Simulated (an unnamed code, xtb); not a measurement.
One start, two levels: H3O3Si (intended: SMILES O[Si](O)O), all coordinates scaled by 1.25.

```xyz
7

O      0.9452    -1.6619    -0.1148
Si     0.4342     0.1742     0.6129
O     -1.6111     0.1003     0.8474
O      1.0326     1.5903    -0.7129
H      0.2574    -2.5963     0.1667
H     -2.2214     1.0987     1.0700
H      1.1631     1.2947    -1.8693
```
Charge 0, spin multiplicity 2.

With GFN2-xTB in xtb the first stationary point (minimum) lies 138.8 kcal/mol below the start; the intended bonds are there; point group C1.

### Question
What does B3LYP (VWN5)/def2-TZVP, unrestricted in the unnamed code give from the same start?

### Answer
The same connectivity: the first stationary point (minimum) lies 143.1 kcal/mol below the start; the intended bonds are there; point group C3.
Bond lengths (Å): O1–Si2 1.648, O1–H5 0.962, Si2–O3 1.648, Si2–O4 1.648, O3–H6 0.962, O4–H7 0.962; angles (°): Si2–O1–H5 117.7, O1–Si2–O3 108.2, O1–Si2–O4 108.2, O3–Si2–O4 108.2, Si2–O3–H6 117.7, Si2–O4–H7 117.7. GFN2-xTB: This xTB method has no spin polarisation; the multiplicity only sets the occupations.
B3LYP (VWN5): <S²> = 0.75. Bonds are judged by distance (1.2 times the sum of covalent radii, 1.32 for bridging hydrogen, 1.5 where pieces are held stiffly; atoms across a flat four-ring of two O, N, S or halogen bridges, and doubly bridged s-block atoms, are not joined).
